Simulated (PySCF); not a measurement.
One molecule, a ladder of functionals, a line

Molecule: SMILES CC(C)O[SiH2]O, C3H10O2Si.

Atoms are numbered as in `[CH3:1][CH:2]([CH3:3])[O:4][SiH2:5][OH:6]` (H(Xn): hydrogen on atom n).

GIAO shieldings (ppm, equivalent atoms averaged) in PySCF 2.14 on the PBE0-D3(BJ)/def2-SVP geometry, basis pcSseg-1, gas phase, non-relativistic:

| functional | exact exchange (%) | σ(C2) | σ(O4) | σ(O6) | σ(Si5) |
| --- | --- | --- | --- | --- | --- |
| BLYP | 0 | 101.7 | 215.9 | 272.5 | 355.1 |
| BP86 | 0 | 107.2 | 221.5 | 274.0 | 358.2 |
| PBE | 0 | 107.6 | 219.7 | 273.9 | 358.3 |
| B3LYP | 20 | 108.5 | 231.1 | 280.3 | 367.6 |
| mPW1PW91 | 25 | 114.7 | 239.1 | 283.4 | 374.3 |
| BHandHLYP | 50 | 117.1 | 249.4 | 289.6 | 387.9 |
| HF | 100 | 130.5 | 275.9 | 301.1 | 426.0 |

Problem. Fit each shielding as a line in the percentage of exact exchange.

Solution. σ(C2) = 105.6 + 0.25 x (rms 2.2 ppm); σ(O4) = 220.2 + 0.57 x (rms 2.5 ppm); σ(O6) = 274.3 + 0.28 x (rms 1.3 ppm); σ(Si5) = 356.4 + 0.68 x (rms 1.8 ppm). The functionals also differ in their semilocal parts, which the line can't hold; Hartree–Fock has no correlation at all.

Problem. What does the line predict for PBE0 (25 %), and what does the run give?

Solution. σ(C2): 111.8 predicted, 115.4 computed; σ(O4): 234.4 predicted, 238.1 computed; σ(O6): 281.3 predicted, 283.4 computed; σ(Si5): 373.4 predicted, 374.7 computed ppm.

Wall times with 16 atoms in the input: HF/pcSseg-1 NMR shielding, 7.5 s; BHandHLYP/pcSseg-1 NMR shielding, 12 s; BLYP/pcSseg-1 NMR shielding, 25 s; PBE/pcSseg-1 NMR shielding, 25 s; BP86/pcSseg-1 NMR shielding, 25 s; mPW1PW91/pcSseg-1 NMR shielding, 25 s; PBE0/pcSseg-1 NMR shielding, 26 s. They ran on one thread (processor not recorded). Each time covers all that its run computed.
